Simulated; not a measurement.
Values are calculated unless marked as measured or tabulated.
Species: Tm+. Configuration: [Kr] 4d10 4f13 5s2 5p5.75 6s1 5f0.25 (fractional occupations, a model configuration).

Level of theory: scalar-relativistic Kohn-Sham, AM05, spin-polarised, spherical densities, point nucleus; open shells are filled with parallel spins first (spin-orbit coupling, left out, can overturn this in heavy ions) (a radial shooting solver on a logarithmic mesh with Libxc functionals).

Energy parts (Ry):
total: -27117.6564
kinetic: 29473.3076
electron-nucleus: -66627.0158
Hartree: 10589.6517
exchange-correlation: -553.6000

Orbitals (lengths in bohr, moments of r in powers of bohr; <r^-3> diverges for s and p1/2; r(90%) holds 90 % of the orbital's charge):
\begin{tabular}{lrrrr}
orbital & occ. & eigenvalue (Ry) & <r^-3> & r(90%) \\ \hline
1s up & 1 & -4354.922 & - & 0.0363 \\
1s down & 1 & -4354.919 & - & 0.0363 \\
2s up & 1 & -735.3873 & - & 0.132 \\
2s down & 1 & -735.3845 & - & 0.132 \\
2p up & 3 & -649.5188 & 15120 & 0.123 \\
2p down & 3 & -649.5160 & 15120 & 0.123 \\
3s up & 1 & -165.7636 & - & 0.324 \\
3s down & 1 & -165.7296 & - & 0.324 \\
3p up & 3 & -139.7690 & 3276 & 0.330 \\
3p down & 3 & -139.7350 & 3277 & 0.330 \\
3d up & 5 & -107.6565 & 433.0 & 0.311 \\
3d down & 5 & -107.6299 & 433.2 & 0.311 \\
4s up & 1 & -33.17702 & - & 0.716 \\
4s down & 1 & -33.11031 & - & 0.716 \\
4p up & 3 & -24.63450 & 743.2 & 0.770 \\
4p down & 3 & -24.56860 & 743.0 & 0.770 \\
4d up & 5 & -13.29750 & 82.49 & 0.861 \\
4d down & 5 & -13.23183 & 82.45 & 0.861 \\
4f up & 7 & -0.93382 & 11.49 & 1.40 \\
4f down & 6 & -0.87018 & 11.46 & 1.40 \\
5s up & 1 & -4.62908 & - & 1.77 \\
5s down & 1 & -4.57985 & - & 1.78 \\
5p up & 3 & -2.66872 & 92.02 & 2.16 \\
5p down & 2.75 & -2.62305 & 91.82 & 2.15 \\
5d up & 0 & -0.63032 & 3.265 & 4.15 \\
5d down & 0 & -0.56790 & 3.375 & 4.20 \\
5f up & 0.25 & -0.13207 & 0.009677 & 16.0 \\
6s up & 1 & -0.79366 & - & 4.95 \\
6s down & 0 & -0.71660 & - & 5.14 \\
6p up & 0 & -0.49087 & 8.779 & 6.37 \\
\end{tabular}

The highest occupied level is 5f up at -1.797 eV. The configuration is held as typed, so some empty levels lie below it. Spin moment in Bohr magnetons: 2.5. Summed over all electrons, <r^2> = 83.62 bohr^2, which gives a Langevin (diamagnetic) susceptibility term of -66.2 x 10^-6 cm^3/mol.

Timing: the run behind this needed 0.46 s on one thread (processor not recorded).
